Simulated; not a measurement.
The silicon anion Si0.25-, configuration [Ne] 3s2 3p(up 1.25, down 1) (fractional occupations, a model configuration). Calculated with a radial shooting solver on a logarithmic mesh with Libxc functionals: scalar-relativistic Kohn-Sham, BLYP, spin-polarised, spherical densities, finite nucleus; Fermi nuclear charge, rms radius 3.1224 fm.

Unscreened Slater integrals over Kohn-Sham orbitals (hartree). They are taken over the spin-up orbitals.

F0(3p,3p): 0.31242
F2(3p,3p): 0.15177
F0(3p,3s): 0.35443
G1(3p,3s): 0.22012
F0(3p,2p): 0.43806
F2(3p,2p): 0.057022
G0(3p,2p): 0.022356
G2(3p,2p): 0.021435
F0(3s,3s): 0.41617
F0(3s,2p): 0.55908
G1(3s,2p): 0.036556
F0(2p,2p): 1.7123
F2(2p,2p): 0.78399

Derived for the open shells (J is the average intra-shell exchange parameter used in DFT+U). 3p: J = F2/5 = 0.03035 hartree.

Run time: the calculation behind this took 0.26 s on one thread (processor not recorded).
